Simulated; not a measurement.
Gas-phase electronic energies from the program, PBE0-D4/def2-TZVP geometries. CBS: MP2 limit from def2 TZ/QZ plus the TZ coupled-cluster correction, frozen cores. This one scheme is used for every species. DFT in def2-TZVPP. B3LYP here is the variant with VWN-RPA as its local correlation; programs differ in this. Each species was taken in one conformer, which may not be the lowest.

`N[SiH2]C(N)[SiH3]` + H–F → `N[SiH2]C(F)[SiH3]` + NH₃  (substitution at a C–N bond)

Is it downhill or uphill in electronic energy at CCSD(T)/CBS, and by how much? (Best estimate.)

The calculation gave: Uphill: ΔE = +0.28 eV.

What do these levels give: PBE0-D4, B3LYP-D4, PBE, PBE0, B3LYP, MP2/def2-TZVPP? (An estimate is asked.)

The calculation gave: PBE0-D4 0.24, B3LYP-D4 0.14, PBE 0.14, PBE0 0.20, B3LYP 0.06, MP2/def2-TZVPP 0.37 eV.

Largest T1 diagnostic among the species: 0.012.

The D4 term adds +0.08 eV with B3LYP and +0.04 eV with PBE0; it sums over pairs of atoms, weighted by their polarisabilities, and B3LYP, whose exchange is more repulsive, gets the larger term. From PBE to PBE0 (25 % exact exchange), in def2-TZVPP and without D4, ΔE moves by +0.06 eV.

Wall times of runs on species here: PBE0-D4/def2-TZVP relaxation (4 runs), 0.76 to 75 s each. They ran on 2 to 4 threads of AMD EPYC 7R13 or Arm Neoverse V1 (where recorded), plus one NVIDIA H100 GPU for one of the runs. Some shared hosts and GPUs; development build.
